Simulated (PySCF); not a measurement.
Cartesian coordinates in Å; atom numbers follow the order of the lines, from 1:
```xyz
20

Ga    1.0557   -0.0829   -2.4215
N     1.0224   -0.0487   -0.2742
C    -0.2209    0.0181    0.5421
C     0.1535   -0.0036    2.0243
C    -0.9450    1.3149    0.1986
C    -1.0831   -1.1907    0.1966
H     1.5540   -0.8810   -0.0103
H     1.6252    0.7405   -0.0325
H     0.6974   -0.9262    2.2842
H    -0.7472    0.0409    2.6543
H     0.7882    0.8580    2.2875
H    -0.3162    2.1920    0.4215
H    -1.2086    1.3508   -0.8675
H    -1.8657    1.4020    0.7932
H    -1.3468   -1.1977   -0.8703
H    -0.5562   -2.1323    0.4199
H    -2.0095   -1.1747    0.7885
H     2.6405   -0.0897   -2.5246
H     0.3146    1.2680   -2.7797
H     0.3100   -1.4438   -2.7307
```

Geometry: PBE0-D3(BJ)/def2-SVP; GIAO shifts from PySCF 2.14, gas phase, non-relativistic, averaged over equivalent atoms.

At PBE/pcSseg-1 (pcSseg-2 on Ga) (218 basis functions, 2.6 min wall time on 1 thread of an Intel Xeon, shared host):
| atoms | δ (ppm) |
| --- | --- |
| Ga1 | 260.9 |
| N2 | 88.8 |
| C3 | 52.6 |
| C4/C5/C6 | 32.0 |
| H18/H19/H20 | 4.43 |
| H7/H8 | 1.81 |
| H9/H10/H11/H12/H13/H14/H15/H16/H17 | 1.31 |

δ = σ(ref) − σ, references computed at the same level: ⁷¹Ga (σ = 1747.17 ppm) against [Ga(H2O)6]3+; ¹⁵N (σ = 265.06 ppm) against NH3; ¹³C (σ = 180.03 ppm) and ¹H (σ = 31.20 ppm) against TMS.

Q: Predict the values at PBE0/pcSseg-1 (pcSseg-2 on Ga) on the same geometry.

A: 
```json
{"atoms": "Ga1", "δ at PBE0/pcSseg-1 (pcSseg-2 on Ga)": "269.8", "change": "+8.9"}
{"atoms": "N2", "δ at PBE0/pcSseg-1 (pcSseg-2 on Ga)": "80.6", "change": "-8.2"}
{"atoms": "C3", "δ at PBE0/pcSseg-1 (pcSseg-2 on Ga)": "49.8", "change": "-2.8"}
{"atoms": "C4/C5/C6", "δ at PBE0/pcSseg-1 (pcSseg-2 on Ga)": "31.4", "change": "-0.6"}
{"atoms": "H18/H19/H20", "δ at PBE0/pcSseg-1 (pcSseg-2 on Ga)": "4.25", "change": "-0.18"}
{"atoms": "H7/H8", "δ at PBE0/pcSseg-1 (pcSseg-2 on Ga)": "1.66", "change": "-0.15"}
{"atoms": "H9/H10/H11/H12/H13/H14/H15/H16/H17", "δ at PBE0/pcSseg-1 (pcSseg-2 on Ga)": "1.29", "change": "-0.02"}
```

Shifts are taken against calculated references (same method and geometry level): ⁷¹Ga (σ = 1817.03 ppm) vs [Ga(H2O)6]3+; ¹⁵N (σ = 265.67 ppm) against NH3; ¹³C (σ = 184.41 ppm), ¹H (σ = 31.27 ppm) against TMS.

The largest change is at Ga1 (Ga bonded to N, 3 H). Cost: 218 basis functions, 2.6 min wall time (2.1 min CPU) on 1 thread of an Intel Xeon, shared host.

Relativistic effects, spin–orbit coupling among them, are left out; they matter for Ga and for the light atoms bonded to it. Experimental scales use liquid or dissolved standards, which lie at an offset from isolated NH3 (liquid NH3: subtract about 20 ppm).
